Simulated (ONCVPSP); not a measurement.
Which change was made? (Np, ONCV)

Np (Z = 93), optimised norm-conserving Vanderbilt (ONCV), made with ONCVPSP 4.0.1 (LDA (Perdew-Zunger), non-relativistic). Core [Xe] 4f14 5d10, reference 5f4 6s2 6p6 6d2 7s1. Waves: 6s+7s: rc 3.10 bohr, ncon 3, nbas 6, qcut 4.6 1/bohr, 2 projectors; 6p: rc 3.20 bohr, ncon 4, nbas 7, qcut 5.2 1/bohr, 2 projectors, debl 3.3 Ha; 6d: rc 3.65 bohr, ncon 4, nbas 9, qcut 4.3 1/bohr, 2 projectors, debl 2.7 Ha; 5f: rc 1.10 bohr, ncon 4, nbas 7, qcut 9.6 1/bohr, 2 projectors, debl 0.4 Ha. Local part: polynomial inside 1.00 bohr (lpopt 5, dvloc0 0 Ha). Core correction: none.

Cutoffs, loose and tight: the cutoffs (Ha) at which the residual kinetic energy of the hardest occupied pseudo-wave falls to 1 and 0.1 mHa per electron. They do not see the model core or the augmentation charge, which bear on the density cutoff. Test errors are all-electron minus pseudo excitation energies from the reference, over the configurations 5f4 6s2 6p6 6d1 7s2; 5f4 6s2 6p6 6d1 7s1; 5f4 6s2 6p6 6d1 7s0; 5f4 6s2 6p6 6d0 7s2; variants that change the core or the reference have their own tests.

The base gives: outcome: generated; cutoff, loose: 145 Ha; cutoff, tight: 170 Ha; bound ghosts: s, p; GHOST(+) flags above zero: s, d, f; largest test error (meV): -14.

Task: After one change the result is: outcome: generated; cutoff, loose: 145 Ha; cutoff, tight: 170 Ha; bound ghosts: s; GHOST(+) flags above zero: p, f; largest test error (meV): -16. Which change was it?
A. all radii scaled by about 0.81 (s 2.52, p 2.60, d 2.96, f 0.90 bohr); local potential polynomial inside 0.82 bohr (lpopt 5, dvloc0 0 Ha)
B. p: rc 4.02
C. reference 5f4 6s2 6p6 6d1 7s1
D. local potential polynomial inside 1.10 bohr (lpopt 2, dvloc0 1 Ha)

Result: D. The others give: all radii scaled by about 0.81 (s 2.52, p 2.60, d 2.96, f 0.90 bohr); local potential polynomial inside 0.82 bohr (lpopt 5, dvloc0 0 Ha) → outcome: generated; cutoff, loose: 230 Ha; cutoff, tight: 264 Ha; bound ghosts: s, p, d, f; GHOST(+) flags above zero: p; largest test error (meV): -17 | reference 5f4 6s2 6p6 6d1 7s1 → outcome: generated, projector energies reset by the program; cutoff, loose: 145 Ha; cutoff, tight: 170 Ha; bound ghosts: s, p; GHOST(+) flags above zero: s, d, f; largest test error (meV): +4.5 | p: rc 4.02 → outcome: generated, projector energies reset by the program; cutoff, loose: 145 Ha; cutoff, tight: 170 Ha; bound ghosts: s, p; GHOST(+) flags above zero: s, d, f; largest test error (meV): -16.

Timing: 5 timed runs behind this needed 6.8 to 7.3 s of wall time each (median 7.1 s), on one thread (processor not recorded).
